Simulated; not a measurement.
Fm LXXIII, configuration [Ar] 3d10.

All-electron calculation, scalar-relativistic Kohn-Sham, LDA (Slater exchange, VWN5 correlation), spin-polarised, spherical densities, finite nucleus; Fermi nuclear charge, rms radius 5.89 fm (estimated from 0.836 A^(1/3) + 0.57 fm). Program: a radial shooting solver on a logarithmic mesh with Libxc functionals.

Energy parts (hartree):
total: -29666.7921
kinetic: 37163.8330
electron-nucleus: -70543.8724
Hartree: 4050.8617
exchange-correlation: -337.6144

Orbitals (lengths in bohr, moments of r in powers of bohr; r(max) is where P^2 peaks):
orbital  occ.  eigenvalue (hartree)      <r>    r(max)
1s          2             -5420.703  0.01201  0.006926
2s          2             -1193.029  0.05023   0.04222
2p          6             -995.2053  0.04795   0.03700
3s          2             -433.3045   0.1277    0.1191
3p          6             -378.4810   0.1327    0.1234
3d         10             -339.1228   0.1204    0.1007
4s          0             -217.9933   0.2495    0.2486
4p          0             -197.0803   0.2624    0.2629

The highest occupied level is 3d at -9228.0 eV. Summed over all electrons, <r^2> = 0.3514 bohr^2, which gives a Langevin (diamagnetic) susceptibility term of -0.278 x 10^-6 cm^3/mol. The density falls to 0.001 e/bohr^3 at r = 0.47 bohr. The electron density at the nucleus is 1.349e+07 e/bohr^3 (large components only).

Timing: the calculation behind this needed 0.14 s on one thread (processor not recorded).
